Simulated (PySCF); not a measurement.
The aim was a calculation of H3B3O3, triplet, geometry from GFN2-xTB (a higher spin typed on purpose: for a closed-shell molecule this is an excited state) with R2SCAN/6-31G (PySCF).

PySCF was given this input:
```python
from pyscf import gto, scf, dft

mol = gto.M(
    atom='''
B    -0.57929735    1.23469040    0.54800039
O    -1.39144833   -0.01119379    0.25335119
B    -0.71276192   -1.07949978   -0.10356768
O     0.61272747   -1.17870312   -0.33219028
B     1.37952710    0.02974943   -0.32505831
O     0.72703350    1.07183848    0.11902700
H    -1.17280564    2.10693703   -0.04258851
H    -1.34754767   -2.07949506   -0.21519720
H     2.49651289   -0.00767472   -0.66058948
''',
    basis='6-31g',
    spin=2,
    verbose=4,
    charge=1,
)

mf = dft.UKS(mol)
mf.xc = 'r2scan'
mf.kernel()
mf.analyze()
```

Output, abridged:

```
Traceback (most recent call last):
  File "input.py", line 3, in <module>
  File "site-packages/pyscf/gto/mole.py", line 119, in M
  File "site-packages/pyscf/gto/mole.py", line 2604, in build
  File "site-packages/pyscf/gto/mole.py", line 2392, in nelec
RuntimeError: Electron number 41 and spin 2 are not consistent
Note mol.spin = 2S = Nalpha - Nbeta, not 2S+1
```

Question: Find the mistake and give the fix.

Answer: The charge was typed as 1. The program stops before any SCF cycle: `RuntimeError: Electron number 41 and spin 2 are not consistent`. Mend: charge=0.
```diff
     spin=2,
-    charge=1,
 )
```
The mended run converges to -301.82008 Eh.
